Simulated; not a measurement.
Reactions of ClGeH₃OSi, SMILES `[SiH3][O][Ge][Cl]`.

Calculated with an electronic-structure code (gas phase, PBE0-D4/def2-TZVP geometries, no zero-point term in ΔE). CBS: MP2 limit from def2 TZ/QZ plus the TZ coupled-cluster correction, frozen cores. This one scheme is used for every species. For Br, Ge outer-core shells are correlated without core-valence functions, which leaves a few kJ/mol of doubt a bond. Scalar relativity is left out up to krypton. Each species was taken in one conformer, which may not be the lowest. Close contacts that the SMILES don't draw, and that count in the energies: H···Al 2.00 Å in `C[SiH]([AlH2])N[SiH3]`.

Task: Order these by ΔE at CCSD(T)/CBS, lowest first. (Estimate.)
A. `[SiH3][O][Ge][Cl]` + HBr → `[Cl][Ge][Br]` + silanol
B. `[SiH3][O][Ge][Cl]` + `C[SiH](N)[AlH2]` → `C[SiH]([AlH2])N[SiH3]` + `[OH][Ge][Cl]`
C. `[SiH3][O][Ge][Cl]` → `Cl[SiH]1[O][GeH2]1`
D. `[SiH3][O][Ge][Cl]` + CH₄ → `[CH3][Ge][O][SiH3]` + HCl
E. `[SiH3][O][Ge][Cl]` + `NC(O)O` → `OC(O)N[SiH3]` + `[OH][Ge][Cl]`
F. `[SiH3][O][Ge][Cl]` + H₂O → `[OH][Ge][O][SiH3]` + HCl
G. `[SiH3][O][Ge][Cl]` + tert-butanol → `CC(C)(C)[O][Ge][Cl]` + silanol

Result: A (-4.9 kcal/mol), G (+2.9 kcal/mol), B (+5.2 kcal/mol), F (+9.1 kcal/mol), E (+14.0 kcal/mol), C (+27.6 kcal/mol), D (+37.4 kcal/mol).

Largest T1 diagnostic: 0.015, for `[OH][Ge][O][SiH3]`.

Wall times of runs on species here: PBE0-D4/def2-TZVP vibrational analysis (13 runs), 0.8 s to 7.9 min each. They ran on 2 to 4 threads of various AMD EPYC, Arm Neoverse and Intel Xeon processors (where recorded), plus one NVIDIA H100 GPU for one of the runs. Some shared hosts and GPUs; development build.
